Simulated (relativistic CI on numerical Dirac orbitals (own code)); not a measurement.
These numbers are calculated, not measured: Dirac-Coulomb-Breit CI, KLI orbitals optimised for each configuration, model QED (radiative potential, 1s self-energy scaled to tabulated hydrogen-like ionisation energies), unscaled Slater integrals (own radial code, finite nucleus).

The strongest absorption lines from the ground level of an ion, among the configurations computed and to levels below about 434 eV (vacuum wavelength in Å, gf): 28.741 (0.07), 29.996 (0.47), 30.209 (0.18), 30.319 (3.2), 30.421 (0.072), 31.095 (0.63), 31.155 (1.3), 31.201 (0.081).

Q: Which ion is it?
A. Cn⁶⁴⁺
B. No⁵⁴⁺
C. Bh⁵⁹⁺
D. No⁵⁶⁺

A: B. No⁵⁴⁺ has 48 electrons and the ground level 4s2 4p6 4d10 4f2 3H_4; the strongest line goes to 4s2 4p6 4d9 4f3 3I°_5. The pattern of lines fixes the number of electrons, and along that sequence the line energies rise steadily with the charge (about as its square where n changes within one kind of shell, about linearly where n is kept but much faster in heavy ions where fine structure, which grows about as Z⁴, sets the gap, and irregularly where shells cross), which fixes Z. Configurations outside the model, such as inner-shell arrays, can give stronger lines. At this charge energies of transitions that change n are usually good to better than 1 %, and those within a shell (Δn = 0) to a few per cent.

LS names give the leading component of a level, which can be under half, so a name can repeat, a term be missing and a line seem to break the LS rules.

Time and hardware: the run behind this needed 1.4 s (wall time) on one thread (processor not recorded).
